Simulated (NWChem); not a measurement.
# C$_{2}$H$_{10}$AlN; SMILES of its parts N.[CH3][AlH][CH3]

```xyz
14

Al     0.2240     0.0004    -0.4999
H     -0.0125     0.0005    -2.1065
C      0.8263     1.7083     0.3294
H      0.2708     2.5989    -0.0389
H      1.8969     1.9008     0.0976
H      0.7494     1.7052     1.4395
C      0.8333    -1.7054     0.3283
H      1.9045    -1.8938     0.0957
H      0.2810    -2.5980    -0.0400
H      0.7571    -1.7031     1.4384
N     -1.7967    -0.0039     0.0730
H     -2.2890    -0.8328    -0.2893
H     -2.2925     0.8232    -0.2889
H     -1.9143    -0.0042     1.0965
```
Atoms are numbered in this order, from 1.

Computed with NWChem. Coordinates come from a PBE-D3(BJ)/def2-SVP optimisation. Not confirmed as a minimum by frequencies. Atomic charges in e: unrestrained fits to the electrostatic potential beside Mulliken populations; buried atoms are poorly determined by the fit.

Problem. Estimate the computed values for B3LYP/def2-SVP. Quantities: ESP Al1; Mulliken Al1; ESP C3; Mulliken C3; ESP C7; Mulliken C7; ESP N11; Mulliken N11; relative RMS misfit of the potential (%).

Solution. 
| Property | Value |
|---|---|
| ESP Al1 | 0.53 |
| Mulliken Al1 | 0.56 |
| ESP C3 | -0.33 |
| Mulliken C3 | -0.34 |
| ESP C7 | -0.33 |
| Mulliken C7 | -0.34 |
| ESP N11 | -0.34 |
| Mulliken N11 | -0.20 |
| relative RMS misfit of the potential (%) | 18 |
